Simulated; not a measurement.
All-electron atom: Cm II in [Rn] 5f7 7s2 (the NIST ground configuration). Method: scalar-relativistic Kohn-Sham, Slater X-alpha with alpha = 0.61, spin-unpolarised, spherical densities, point nucleus; computed with a radial shooting solver on a logarithmic mesh with Libxc functionals.

Normalised radial functions P(r) = r R(r), r in bohr:

r	5s	5p
0.0008415	0.1576	0.0050
0.00136	0.2077	0.0106
0.00218	0.2611	0.0222
0.003524	0.3048	0.0466
0.005649	0.3062	0.0936
0.009056	0.2157	0.1777
0.01464	-0.0184	0.3058
0.02346	-0.3365	0.4228
0.03762	-0.4496	0.3599
0.06079	0.0407	-0.0944
0.09746	0.6508	-0.5881
0.1575	-0.0677	-0.0577
0.2525	-0.9109	0.8503
0.4048	0.6716	-0.2500
0.6542	1.4886	-1.4549
1.049	0.4373	-0.6650
1.682	0.0240	-0.0683
2.718	0.0001	-0.0010
4.357	0.0000	0.0000
7.041	0.0000	0.0000
11.29	0.0000	0.0000

5s: eigenvalue -378.20 eV, 4 radial nodes at r = 0.0142, 0.0593, 0.154, 0.348 bohr, <r> = 0.613 bohr, 90 % of the charge inside 0.865 bohr. 5p: eigenvalue -251.49 eV, 3 radial nodes at r = 0.0564, 0.161, 0.380 bohr, <r> = 0.693 bohr, 90 % of the charge inside 0.986 bohr.

The calculation behind this took 0.25 s on one thread (processor not recorded).
